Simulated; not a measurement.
Consider the formal exchange of groups at a B–C bond: `OBCO` + `[CH3][AlH2]` → `[CH3][AlH][BH]O` + CH₃OH.

Program: an electronic-structure code. Geometries: PBE0-D4/def2-TZVP. ΔE: electronic, gas phase. CCSD(T)/CBS is the MP2 limit (def2-TZVPP, def2-QZVPP) plus CCSD(T) − MP2 in def2-TZVPP, frozen cores. This one scheme is used for every species. DFT in def2-TZVPP. HSE06 is defined as in plane-wave codes. One conformer a species, not always the lowest.

| level | ΔE (kJ/mol) | difference from CCSD(T)/CBS |
| --- | --- | --- |
| BHLYP-D4 | 57.8 | 6.3 |
| ωB97X-V | 54.9 | 3.4 |
| B2PLYP | 54.5 | 3.0 |
| revPBE | 42.6 | -8.9 |
| r2SCAN0 | 58.3 | 6.8 |
| HSE06 | 51.2 | -0.3 |
| CAM-B3LYP | 59.2 | 7.7 |
| HF/def2-SVP | 64.2 | 12.7 |
| CCSD(T)/def2-TZVPP | 50.7 | -0.8 |
| HF/CBS(def2) | 57.9 | 6.4 |
| CCSD(T)/CBS | 51.5 | 0 |

Largest T1 diagnostic among the species: 0.013.

Leaving LDA and LC-ωPBE aside and taking each functional with its dispersion term where it has one, the values, not all of them listed here, spread over 22.9 kJ/mol, from PBE-D4 to B97M-V. LDA lies +15.4 kJ/mol from PBE without D4. At CCSD(T), def2-SVP lies +5.0 kJ/mol from the extrapolated value and def2-TZVPP −0.8 kJ/mol.

CCSD(T)/CBS has its own doubt, a few kJ/mol and more with outer-core shells, so smaller differences from it don't rank the levels.

Wall times of runs on species here (6 to 10 atoms): CCSD(T)/def2-SVP single point (4 runs), 0.55 to 3.4 s each; LC-wPBE/def2-TZVPP single point (2 runs), 1.9 to 3.3 s each; MP2/def2-QZVPP single point (2 runs), 13 to 23 s each; CCSD(T)/def2-QZVPP single point (2 runs), 87 s to 6.2 min each. They ran on 2 threads of Arm Neoverse V1 or Arm Neoverse V2 (where recorded). Some hosts were shared, and the program was a development build.
